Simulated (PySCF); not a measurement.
Fill in the blanks.

Species: trans-Ti(NCMe)2F4, C4H6F4N2Ti (singlet state).
Cartesian coordinates in Å at the PBE0-D3(BJ)/def2-SVP level; atoms count from 1:
```
atom  x, y, z in Å
Ti1    0.106   -0.014    0.004
N2     0.089   -0.006    2.252
C3     0.027    0.000    3.401
C4    -0.049    0.008    4.846
H5     0.448    0.906    5.239
H6     0.450   -0.885    5.249
H7    -1.101    0.008    5.165
N8     0.051   -0.011   -2.245
C9    -0.017    0.000   -3.393
C10   -0.101    0.011   -4.838
H11   -0.736   -0.818   -5.181
H12    0.904   -0.104   -5.268
H13   -0.531    0.963   -5.180
F14    1.844   -0.012    0.381
F15   -1.635   -0.020    0.377
F16    0.106    1.726   -0.371
F17    0.115   -1.753   -0.375
```

| property | level | value |
| --- | --- | --- |
| rotational constants A, B, C | PBE0-D3(BJ)/def2-SVP | 2.130, 0.397, 0.396 GHz |
| dipole moment | CAM-B3LYP/def2-SVPD | ? |
| HOMO energy | CAM-B3LYP/def2-SVPD | ? |
| LUMO energy | CAM-B3LYP/def2-SVPD | -0.49 eV |
| lowest singlet excitation | TDDFT CAM-B3LYP/def2-SVPD | ? |
| strongest line among the 15 lowest singlet transitions | TDDFT CAM-B3LYP/def2-SVPD | ? |
| lowest triplet excitation (Tamm–Dancoff) | TDA CAM-B3LYP/def2-SVPD | ? |
| static isotropic polarisability | CAM-B3LYP/def2-SVPD | 96.5 au |
| electronic spatial extent ⟨r²⟩ about the centre of nuclear charge | CAM-B3LYP/def2-SVPD | 2883 bohr² |
| 13C chemical shifts (computed TMS as zero) by class | GIAO B3LYP/pcSseg-1 (pcSseg-2 on Ti) | 117.2 (C3/C9), 0.5 (C4/C10) ppm |
| 1H chemical shifts (computed TMS as zero) by class | GIAO B3LYP/pcSseg-1 (pcSseg-2 on Ti) | ? |
| largest of the computed one-bond spin–spin couplings (means over like bonds) | PBE/pcJ-1 (pcSseg-1 on Ti), spin–dipole term left out | 13C–1H +131.4 (C4–H5 and 5 like it) Hz |
| core binding energies | ΔSCF SCAN, pcX-2 on the ionised atom (unc-x2c-TZVPall on a metal), pcseg-1 elsewhere, spin-free X2C, 2p3/2 from a spin–orbit splitting computed afterwards within the 2p shell | ? |

Electronic properties: PySCF, gas phase, density fitting. Metal 2p energies of this one-determinant scheme are less reliable than its 1s energies.

Question: What is the dipole moment?

Answer: 0.58 D.

Question: The 1H chemical shifts (computed TMS as zero) by class?

Answer: 2.08 (H5/H6/H7/H11/H12/H13) ppm.

Question: Give the strongest line among the 15 lowest singlet transitions.

Answer: S9/S10 at 6.80 eV (182 nm, f = 0.013 summed over these states).

Question: The lowest singlet excitation?

Answer: 6.11 eV (203 nm, f = 0.001 summed over 2 states within 0.01 eV).

Question: Give the HOMO energy.

Answer: -10.95 eV.

Question: Give the core binding energies.

Answer: C1s 293.2 (C4/C10), C1s 293.4 (C3/C9), N1s 406.1 (N2/N8), Ti2p3/2 464.2 (Ti1), F1s 689.5 (F14/F15/F16/F17) eV.

Question: The lowest triplet excitation (Tamm–Dancoff)?

Answer: 5.96 eV.

No computed singlet falls in the visible range (750 to 380 nm, 1.65 to 3.26 eV); S1 lies 2.85 eV above its blue end. The dipole matches unit charges of opposite sign 0.12 Å apart (1 e·Å = 4.8032 D). The largest Löwdin shares of the HOMO are 0.26 on F14, 0.25 on F17, 0.25 on F16 and 0.24 on F15. With B = h/(8π²I), that is 505.379 GHz u Å² over I, the principal moments of inertia are 237.3, 1274.5 and 1275.4 u Å² (most abundant isotopes). The principal polarisabilities are 78.6, 78.7 and 132.2 au; their mean is the isotropic value.

Time and hardware: 5 timed runs behind this (inputs of 17 atoms) needed 33 s to 2.5 min of wall time each (median 73 s), on 2 threads of Intel Xeon 6975P-C. For example: B3LYP/pcSseg-1 Ti:pcSseg-2 NMR shielding, 33 s; PBE/pcJ-1 Ti:pcSseg-1 indirect spin-spin coupling, 52 s; TDDFT CAM-B3LYP/def2-SVPD, 79 s; PBE0-D3(BJ)/def2-SVP geometry optimisation, 2.5 min. Each time covers all that its run computed. The hosts were shared, so the times are rough.
